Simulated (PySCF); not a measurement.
Compound: C₆H₈F₂O.
Numbering: `[CH3:1][C:2]1([CH3:3])[CH2:4][C@@:5]1([F:6])[C:7](=[O:8])[F:9]`

Probes without a nucleus sit at each ring's centroid and 1 Å off its mean plane on both sides; NICS is minus the shielding there, NICSzz its component along the normal. Level: GIAO PBE0/pcSseg-1 (PySCF, non-relativistic, gas phase) on the GFN2-xTB geometry, one conformer.

Ring bond lengths (Å), with Mayer bond orders in brackets: C2–C4 1.492 (0.90), C4–C5 1.515 (0.89), C5–C2 1.535 (0.82).

Task: Give the NICS values of each ring in ppm.

Result: 
| ring | type | NICS(0) | NICS(1), two faces | NICS(1)zz, two faces | rms pucker (Å) | centre to ring atoms, mean (Å) |
| --- | --- | --- | --- | --- | --- | --- |
| C2–C4–C5 | 3-membered carbocycle; formal bonds all single | -40.5 | -6.2 / -8.8 | -15.0 / -21.8 | 0.00 | 0.87 |

Task: What do they say, and how far can they be read as aromaticity?

Result: 
- C2–C4–C5: mean NICS(1)zz -18.4 ppm, shielded. C2, C4, C5 have four or more neighbours, so the value isn't read as a sign of a π ring current. The two faces differ by 6.8 ppm, so no symmetry operation interchanges them. NICS(0) lies 33 ppm below the mean NICS(1).

Task: What are the shieldings of the ring atoms and their hydrogens in the same run (means over atoms taken as equivalent)?

Result: 
```json
{"atoms": "C2", "environment": "three-membered-ring carbon", "σ isotropic (ppm)": "150.6"}
{"atoms": "C4", "environment": "three-membered-ring carbon", "σ isotropic (ppm)": "152.9"}
{"atoms": "C5", "environment": "sp3 C–F carbon", "σ isotropic (ppm)": "105.4"}
{"atoms": "H on C4", "environment": "methylene hydrogen", "σ isotropic (ppm)": "30.33"}
{"atoms": "H on C4", "environment": "methylene hydrogen", "σ isotropic (ppm)": "30.30"}
```

Shape of the structure used: `[CH3:1][C:2]1([CH3:3])[CH2:4][C@@:5]1([F:6])[C:7](=[O:8])[F:9]`: C4–C5–C7–O8 27°.

The PBE0/pcSseg-1 NMR shielding run behind this (17 atoms in its input) needed 39 s of wall time on one thread of Arm Neoverse V1, with a peak memory of 0.86 GiB. The host was shared with other jobs, which can slow a run.
